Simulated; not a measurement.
`C=C(C)[SiH2][SiH3]` + `[SiH3]S` → `C=C(C)S[SiH3]` + disilane  (substitution at a C–Si bond)

Isolated molecules relaxed with PBE0-D4/def2-TZVP; ΔE leaves out vibrations. CBS: MP2 limit from def2 TZ/QZ plus the TZ coupled-cluster correction, frozen cores. Each species was taken in one conformer, which may not be the lowest.

| level | ΔE (kJ/mol) |
| --- | --- |
| MP2/def2-TZVPP | 30.6 |
| SCS-MP2/def2-TZVPP | 31.1 |

Q: What does CCSD(T)/CBS give? (Estimate.)

A: the program gave: +33.1 kJ/mol. The listed levels differ from it by -2.5, -2.0 kJ/mol.

Largest T1 diagnostic among the species: 0.013.

In def2-TZVPP, CCSD(T) changes the Hartree–Fock value by −4.1 kJ/mol (the triples alone add −2.1 kJ/mol) and MP2 changes it by −7.3 kJ/mol.

CCSD(T)/CBS has its own doubt, a few kJ/mol and more with outer-core shells, so smaller differences from it don't rank the levels.

Wall times of runs on species here: CCSD(T)/def2-TZVPP single point (4 runs), 6.5 s to 18 min each. They ran on 2 to 4 threads of Arm Neoverse V1 or Arm Neoverse V2 (where recorded). Some shared hosts; development build.
